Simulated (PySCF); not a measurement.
BClFH₃Si, SMILES FB([SiH3])Cl. Heavy atoms are numbered as in [B:1]([Cl:2])([F:3])[SiH3:4]. Hydrogens are named by the atom that carries them.

Geometry: B3LYP-D3(BJ)/def2-SVP.

The numbers are results of B3LYP/def2-TZVPD in PySCF, not measurements.

Mulliken values depend strongly on the basis, most of all with diffuse functions as here. ESP charges are fitted to the potential on shells at 1.4 to 2.0 van der Waals radii. Atomic charges (e), one atom of each kind:

```json
[
 {"atom": "B1", "meta-Löwdin": "0.24", "IAO": "0.24", "Mulliken": "0.57", "ESP fit": "0.35"},
 {"atom": "Cl2", "meta-Löwdin": "-0.08", "IAO": "-0.08", "Mulliken": "-0.24", "ESP fit": "-0.14"},
 {"atom": "F3", "meta-Löwdin": "-0.26", "IAO": "-0.29", "Mulliken": "-0.23", "ESP fit": "-0.20"},
 {"atom": "Si4 (SiH3)", "meta-Löwdin": "0.34", "IAO": "0.45", "Mulliken": "0.17", "ESP fit": "0.15"},
 {"atom": "H on Si4", "meta-Löwdin": "-0.09", "IAO": "-0.11", "Mulliken": "-0.09", "ESP fit": "-0.05"}
]
```
